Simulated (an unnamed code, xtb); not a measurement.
One start, two levels: C2H9FSi2 (intended: SMILES CC[Si@@H](F)[SiH3]), force-field geometry of the drawing.

```xyz
14

C      1.1438     1.2047    -0.8061
C      0.2102     0.1085    -1.3031
Si    -1.1668    -0.2206    -0.0739
F     -2.2533    -1.3248    -0.7391
Si    -0.3258    -1.0685     1.8147
H      1.9316     1.3917    -1.5657
H      1.6346     0.8970     0.1414
H      0.5803     2.1477    -0.6407
H     -0.2422     0.4189    -2.2684
H      0.7841    -0.8286    -1.4618
H     -1.8714     1.0355     0.2224
H      0.5936    -0.0947     2.4214
H     -1.4219    -1.3587     2.7507
H      0.4033    -2.3079     1.5081
```
Charge 0, spin multiplicity 1.

With GFN2-xTB in xtb the first stationary point (minimum) lies 24.29 kJ/mol below the start; the intended bonds are there; point group C1.

Problem. What does B3LYP (VWN5)/def2-TZVP, restricted (unnamed code) give from the same start?

Solution. The same connectivity: the first stationary point (minimum) lies 22.38 kJ/mol below the start; the intended bonds are there; point group C1.
Bonds (Å): C1–C2 1.537, C1–H6 1.092, C1–H7 1.092, C1–H8 1.093, C2–Si3 1.877, C2–H9 1.096, C2–H10 1.094, Si3–F4 1.619, Si3–Si5 2.359, Si3–H11 1.487, Si5–H12 1.486, Si5–H13 1.484, Si5–H14 1.485; angles (°): C2–C1–H6 111.1, C2–C1–H7 111.8, C2–C1–H8 111.6, H6–C1–H7 107.3, H6–C1–H8 107.4, H7–C1–H8 107.4, C1–C2–Si3 114.2, C1–C2–H9 110.1, C1–C2–H10 110.3, Si3–C2–H9 107.0, Si3–C2–H10 108.8, H9–C2–H10 106.0, C2–Si3–F4 108.3, C2–Si3–Si5 114.3 (the first ones only).  Bonds are judged by distance (1.2 times the sum of covalent radii, 1.32 for bridging hydrogen, 1.5 where pieces are held stiffly; atoms across a flat four-ring of two O, N, S or halogen bridges, and doubly bridged s-block atoms, are not joined).
